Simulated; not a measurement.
Correlation energies from several functionals, in hartree. Species: Am2+ [Rn] 5f7; Ce43+ [Ne] 3s2 3p3; Ag [Kr] 4d10 5s1; Tb4+ [Xe] 4f7; Sn3+ [Kr] 4d10 5s1. All-electron calculation, non-relativistic Kohn-Sham, PBE, spin-polarised, spherical densities, point nucleus. Program: a radial shooting solver on a logarithmic mesh with Libxc functionals. Every spin shell is full or empty, so the densities are truly spherical. Functionals are evaluated on that one density, not self-consistently.

| functional | Am2+ | Ce43+ | Ag | Tb4+ | Sn3+ |
|---|---|---|---|---|---|
| PW92 | -9.9571 | -1.8246 | -4.4414 | -6.2281 | -4.6208 |
| Wigner | -4.9735 | -0.75640 | -2.4918 | -3.2331 | -2.5176 |
| PBE | -5.9408 | -0.65511 | -2.4726 | -3.5459 | -2.5678 |
| PBEsol | -6.6259 | -0.78579 | -2.8002 | -3.9917 | -2.9026 |
| LYP | -5.1168 | -0.76054 | -2.3649 | -3.2438 | -2.4350 |
| PW91 | -6.3633 | -0.79659 | -2.6706 | -3.8258 | -2.7775 |
| TPSS | -5.9378 | -0.66228 | -2.4736 | -3.5471 | -2.5684 |
| revTPSS | -5.9815 | -0.67011 | -2.5046 | -3.5800 | -2.5961 |
| B95 | -7.4249 | -1.0431 | -2.9952 | -4.4081 | -3.1446 |

Time and hardware: 5 timed runs behind this took 0.17 to 0.48 s of wall time each (median 0.33 s), on one thread (processor not recorded).
